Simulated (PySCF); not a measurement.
How methods differ on the ionisation energy of Hs⁶⁹⁺

Hs⁶⁹⁺ [Kr] 4d3 (4F) → Hs⁷⁰⁺ [Kr] 4d2 (3F), as a difference of total energies. All numbers are calculated (PySCF 2.14, no relativity, point nucleus, in an uncontracted even-tempered set (17 s from 12 bohr⁻², ratio 2.5; 11 p from 16 bohr⁻², ratio 2.5; 8 d from 16 bohr⁻², ratio 2.5; 4 f from 66 bohr⁻², ratio 2.7; 3 g from 99 bohr⁻², ratio 2.7)). Correlated levels: outer shells: [Ar] 3d10 frozen; virtual orbitals above 40 to 60 times the deepest correlated orbital energy dropped. The calculations carry no spin-orbit coupling.

| method | ionisation energy (eV) |
| --- | --- |
| UHF | 4993.7 |
| LDA | 4995.7 |
| PBE | 4995.7 |
| PBE0 | 4995.7 |
| r2SCAN | 4995.8 |
| B3LYP | 4995.9 |
| PW91 | 4996.1 |
| MP2 (outer shells) | 4992.9 |
| SCS-MP2 (outer shells) | 4992.7 |

Spin-orbit coupling is strong in these open shells (close to jj coupling). The scalar numbers leave it out and a first-order estimate fails, so it can dominate the gap to the real levels.

All relativistic terms are absent from these numbers, so their closeness to the reference says little about the methods.

For comparison: 5110 ± 50 eV (theoretical estimate listed by NIST; NIST Atomic Spectra Database, ionization energies).
